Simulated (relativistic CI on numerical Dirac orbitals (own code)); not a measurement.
# Electric-dipole transitions in Lv XIV

Computed by Dirac-Coulomb-Breit CI, separate exchange-only KLI orbitals for each configuration, model QED (radiative potential, 1s self-energy scaled to tabulated hydrogen-like ionisation energies up to Z = 110 and extrapolated), unscaled Slater integrals (own radial code, finite nucleus).

Configuration list (outside the closed core [Xe] 4f14 5d10): 5f14.6s2.6p6.6d3, 5f14.6s2.6p6.6d2.7s, 5f14.6s2.6p6.6d2.6f, 5f14.6s2.6p5.6d4, 5f14.6s2.6p6.6d2.7p, 5f14.6s2.6p6.6d.7s.7p, 5f14.6s2.6p6.6d.6f.7s, 5f14.6s2.6p6.6d2.6g, 5f14.6s2.6p6.6d2.5g, 5f14.6s2.6p6.6d2.7d, 5f14.6s2.6p5.6d3.6f, 5f14.6s2.6p6.6d2.8s, 5f14.6s2.6p6.6d.5g.7p, 5f14.6s.6p6.6d4, 5f14.6s2.6p6.6d.5g.6f, 5f14.6s2.6p5.6d3.7s, 5f14.6s2.6p6.6d2.8p, 5f13.6s2.6p6.6d3.5g, 5f13.6s2.6p6.6d4, 5f14.6s2.6p6.6d2.7f, 5f14.6s2.6p6.6d.6g.7p, 5f14.6s2.6p6.6d2.9s, 5f14.6s2.6p6.6d.6f.6g, 5f14.6s2.6p6.6d.7s2, 5f14.6s2.6p6.6f.7s2, 5f14.6s2.6p6.7s2.7p, 5f14.6s2.6p6.6g.7s2, 5f14.6s2.6p6.5g.7s2, 5f14.6s2.6p6.6d.6f2, 5f14.6s2.6p6.6f2.7s, 5f14.6s2.6p6.6f3, 5f14.6s2.6p6.6f2.7p, 5f14.6s2.6p6.6f2.6g, 5f14.6s2.6p6.5g.6f2, 5f14.6s2.6p6.6d.5g2, 5f14.6s2.6p6.5g2.7s, 5f14.6s2.6p6.5g2.6f, 5f14.6s2.6p6.5g2.7p, 5f14.6s2.6p6.5g2.6g, 5f14.6s2.6p6.5g3, 5f14.6s2.6p6.6d.5g.7s, 5f14.6s2.6p6.5g.6f.7s, 5f14.6s2.6p6.5g.7s.7p, 5f14.6s2.6p6.5g.6g.7s, 5f14.6s2.6p6.6d.7p2, 5f14.6s2.6p6.7s.7p2, 5f14.6s2.6p6.6f.7p2, 5f14.6s2.6p6.7p3, 5f14.6s2.6p6.6g.7p2, 5f14.6s2.6p6.5g.7p2, 5f14.6s2.6p6.6d.6f.7p, 5f14.6s2.6p6.6f.7s.7p, 5f14.6s2.6p6.6f.6g.7p, 5f14.6s2.6p6.5g.6f.7p, 5f14.6s2.6p6.6d.6g.7s, 5f14.6s2.6p6.6f.6g.7s, 5f14.6s2.6p6.6g.7s.7p, 5f14.6s2.6p6.6g2.7s, 5f14.6p6.6d5, 5f14.6p5.6d6, 5f14.6s.6p6.6d2.7s2, 5f14.6s.6p6.6d.6f.7s2, 5f14.6s.6p6.6d.7s2.7p, 5f14.6s.6p6.6d.6g.7s2, 5f14.6s.6p6.6d.5g.7s2. Double excitations out of closed p, d and f shells are left out; levels of such configurations are missing from the list, as are those of other unlisted configurations, and high levels can miss mixing partners. These lack a partner that the ground configuration has and come out too high: 5f14.6s2.6p6.6d2.7d, 5f14.6s2.6p5.6d3.6f, 5f14.6s2.6p6.6d2.8s, 5f14.6s2.6p5.6d3.7s, 5f14.6s2.6p6.6d2.8p.

```csv
λ vac (nm),Lower,Upper,A (s⁻¹),gf,Branching (%)
13.036,5f14.6s2.6p6.6d3 4F_3/2 [1],5f14.6s2.6p5.6d3.7s 4G°_5/2 [316],2.68e+11,4.09e+00,75.2
13.117,5f14.6s2.6p6.6d3 4F_5/2 [2],5f14.6s2.6p5.6d3.7s 4G°_7/2 [376],1.95e+11,4.03e+00,84.3
13.124,5f14.6s2.6p6.6d3 4F_3/2 [1],5f14.6s2.6p5.6d3.7s 4F°_3/2 [306],3.42e+11,3.54e+00,91.7
13.176,5f14.6s2.6p6.6d3 2G_7/2 [4],5f14.6s2.6p5.6d3.7s 4G°_9/2 [396],1.22e+11,3.18e+00,69.8
14.828,5f14.6s2.6p6.6d3 4F_5/2 [2],5f14.6s2.6p6.6d2.6f 4G°_7/2 [248],1.58e+11,4.16e+00,36.3
14.835,5f14.6s2.6p6.6d3 4F_3/2 [1],5f14.6s2.6p6.6d2.6f 4F°_3/2 [180],1.69e+11,2.23e+00,79.9
14.863,5f14.6s2.6p6.6d3 4F_5/2 [2],5f14.6s2.6p5.6d4 2D°_5/2 [245],1.77e+11,3.51e+00,51.6
14.870,5f14.6s2.6p6.6d3 4F_5/2 [2],5f14.6s2.6p6.6d2.6f 2D°_5/2 [243],1.32e+11,2.63e+00,42.7
14.879,5f14.6s2.6p6.6d3 4F_3/2 [1],5f14.6s2.6p6.6d2.6f 2D°_5/2 [175],1.08e+11,2.15e+00,81.2
14.952,5f14.6s2.6p6.6d3 4P_3/2 [3],5f14.6s2.6p5.6d4 4D°_3/2 [251],3.07e+11,4.11e+00,56.6
15.003,5f14.6s2.6p6.6d3 4F_3/2 [1],5f14.6s2.6p6.6d2.6f 4G°_5/2 [168],3.94e+11,7.97e+00,96.1
15.023,5f14.6s2.6p6.6d3 4P_3/2 [3],5f14.6s2.6p5.6d4 2D°_5/2 [245],1.43e+11,2.90e+00,41.8
15.027,5f14.6s2.6p6.6d3 4F_3/2 [1],5f14.6s2.6p5.6d4 2D°_3/2 [166],1.76e+11,2.38e+00,65.9
15.027,5f14.6s2.6p6.6d3 2G_7/2 [4],5f14.6s2.6p6.6d2.6f 2G°_9/2 [254],2.62e+11,8.85e+00,52.2
15.030,5f14.6s2.6p6.6d3 4P_3/2 [3],5f14.6s2.6p6.6d2.6f 2D°_5/2 [243],1.42e+11,2.89e+00,45.9
15.047,5f14.6s2.6p6.6d3 2H_9/2 [5],5f14.6s2.6p6.6d2.6f 2G°_9/2 [254],2.11e+11,7.16e+00,42.2
15.097,5f14.6s2.6p6.6d3 2G_7/2 [4],5f14.6s2.6p6.6d2.6f 4G°_7/2 [248],2.48e+11,6.77e+00,57.0
15.146,5f14.6s2.6p6.6d3 4F_7/2 [8],5f14.6s2.6p5.6d4 2G°_9/2 [322],1.36e+11,4.69e+00,29.0
15.203,5f14.6s2.6p6.6d3 4P_5/2 [7],5f14.6s2.6p6.6d2.7p 2P°_3/2 [278],2.39e+11,3.31e+00,76.5
15.215,5f14.6s2.6p6.6d3 2D_5/2 [12],5f14.6s2.6p5.6d4 2P°_3/2 [344],3.78e+11,5.25e+00,92.4
15.246,5f14.6s2.6p6.6d3 4F_9/2 [9],5f14.6s2.6p6.6d2.6f 2H°_11/2 [323],1.35e+11,5.65e+00,29.1
15.252,5f14.6s2.6p6.6d3 2H_9/2 [5],5f14.6s2.6p6.6d2.6f 2H°_11/2 [240],5.05e+11,2.11e+01,98.9
15.270,5f14.6s2.6p6.6d3 4F_9/2 [9],5f14.6s2.6p5.6d4 2G°_9/2 [322],2.02e+11,7.06e+00,43.0
15.374,5f14.6s2.6p6.6d3 4F_5/2 [2],5f14.6s2.6p5.6d4 2P°_3/2 [211],1.60e+11,2.27e+00,59.2
15.384,5f14.6s2.6p6.6d3 4P_5/2 [7],5f14.6s2.6p6.6d2.6f 2G°_7/2 [265],3.14e+11,8.92e+00,71.1
15.457,5f14.6s2.6p6.6d3 4F_9/2 [9],5f14.6s2.6p5.6d4 2G°_9/2 [310],1.32e+11,4.74e+00,34.5
15.497,5f14.6s2.6p6.6d3 2H_11/2 [13],5f14.6s2.6p6.6d2.6f 4G°_11/2 [325],1.15e+11,4.95e+00,28.1
15.520,5f14.6s2.6p6.6d3 2H_11/2 [13],5f14.6s2.6p6.6d2.6f 2H°_11/2 [323],1.95e+11,8.46e+00,42.1
15.538,5f14.6s2.6p6.6d3 2D_5/2 [14],5f14.6s2.6p5.6d4 2F°_7/2 [333],3.44e+11,9.95e+00,72.8
15.561,5f14.6s2.6p6.6d3 2F_7/2 [15],5f14.6s2.6p5.6d4 2F°_7/2 [335],1.88e+11,5.46e+00,46.0
15.597,5f14.6s2.6p6.6d3 2F_7/2 [15],5f14.6s2.6p6.6d2.6f 2G°_9/2 [332],4.11e+11,1.50e+01,80.2
15.712,5f14.6s2.6p6.6d3 2G_7/2 [4],5f14.6s2.6p6.6d2.6f 2H°_9/2 [209],2.03e+11,7.52e+00,52.6
15.735,5f14.6s2.6p6.6d3 2H_9/2 [5],5f14.6s2.6p6.6d2.6f 2H°_9/2 [209],1.83e+11,6.78e+00,47.2
15.738,5f14.6s2.6p6.6d3 2H_11/2 [13],5f14.6s2.6p5.6d4 2G°_9/2 [310],1.65e+11,6.13e+00,43.1
15.783,5f14.6s2.6p6.6d3 2H_11/2 [13],5f14.6s2.6p6.6d2.6f 2I°_13/2 [305],4.77e+11,2.50e+01,100.0
15.901,5f14.6s2.6p6.6d3 4F_9/2 [9],5f14.6s2.6p5.6d4 4D°_7/2 [274],1.41e+11,4.29e+00,58.1
15.989,5f14.6s2.6p6.6d3 4F_7/2 [8],5f14.6s2.6p5.6d4 4D°_5/2 [262],1.53e+11,3.52e+00,67.2
16.010,5f14.6s2.6p6.6d3 4F_3/2 [1],5f14.6s2.6p5.6d4 4D°_1/2 [105],2.72e+11,2.09e+00,99.2
16.125,5f14.6s2.6p6.6d3 2G_9/2 [17],5f14.6s2.6p5.6d4 2G°_9/2 [356],3.43e+11,1.34e+01,89.7
16.392,5f14.6s2.6p6.6d3 4F_9/2 [9],5f14.6s2.6p6.6d2.6f 4G°_11/2 [253],1.84e+11,8.88e+00,71.6
16.520,5f14.6s2.6p6.6d3 4F_7/2 [8],5f14.6s2.6p5.6d4 2G°_9/2 [236],1.26e+11,5.17e+00,64.2
16.714,5f14.6s2.6p6.6d3 2D_5/2 [12],5f14.6s2.6p6.6d2.6f 4D°_7/2 [252],1.99e+11,6.67e+00,70.5
16.771,5f14.6s2.6p6.6d3 2G_9/2 [17],5f14.6s2.6p6.6d2.6f 4G°_11/2 [325],2.17e+11,1.10e+01,53.3
16.798,5f14.6s2.6p6.6d3 2G_9/2 [17],5f14.6s2.6p6.6d2.6f 2H°_11/2 [323],1.34e+11,6.79e+00,28.8
17.009,5f14.6s2.6p6.6d3 2D_5/2 [19],5f14.6s2.6p6.6d2.6f 2F°_7/2 [354],1.96e+11,6.80e+00,62.5
```

Terms are leading LS components. Brackets give the number of a level in order of energy, since labels repeat. The list gives strong lines, with weight on those to low levels, without lines whose two gauges differ by over a factor of 2.5, among the lowest 400 of 8817 levels, so that lines to higher ones, which can be the strongest, are missing. Levels whose partners in the same complex of configurations lie outside the list can be far off, and so can their lines. Rates are taken at the computed energies, electric ones in the length gauge.

At this charge energies of transitions that change n are usually good to better than 1 %, and those within a shell (Δn = 0) to a few per cent. Terms inside the open d or f shell come out 10 to 20 % too wide with unscaled integrals. Levels and lines within the n = 5 or 6 shells can be off by up to 10 % or somewhat more, and those that change n by about 2 %, since core polarisation is missing.

LS names give the leading component of a level, which can be under half, so a name can repeat, a term be missing and a line seem to break the LS rules.

Cost: the calculation behind this took 21 s of wall time on one thread of Intel Xeon Platinum 8488C (Sapphire Rapids). The host was shared with other jobs, which can slow a run.
